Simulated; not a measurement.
Results at the PBE0-D4/def2-TZVP geometry: HOMO energy (PBE0/def2-TZVPP) -6.59 eV; LUMO energy (ωB97M-V/def2-TZVPP) 1.24 eV; LUMO energy (PBE/def2-TZVPP) -1.30 eV.

Each molecule was computed in one conformer, which needn't be the lowest.

Problem. Which molecule gave them?
A. `FC1C[SiH2][SiH2]1`
B. `CBCBC`
C. `PS[CH2][SnH3]`
D. `C=C(C)[SiH2]F`

Solution. C. The others give `C=C(C)[SiH2]F`: -7.76, 1.73, -1.37; `CBCBC`: -8.41, 0.53, -2.40; `FC1C[SiH2][SiH2]1`: -7.67, 1.46, -0.98.

Wall-clock times of runs on species here: PBE0-D4/def2-TZVP vibrational analysis (3 runs), 2 to 2.9 min each. They ran on 4 threads of Arm Neoverse V1 or Intel Xeon 6975P-C (where recorded). Some shared hosts; development build.
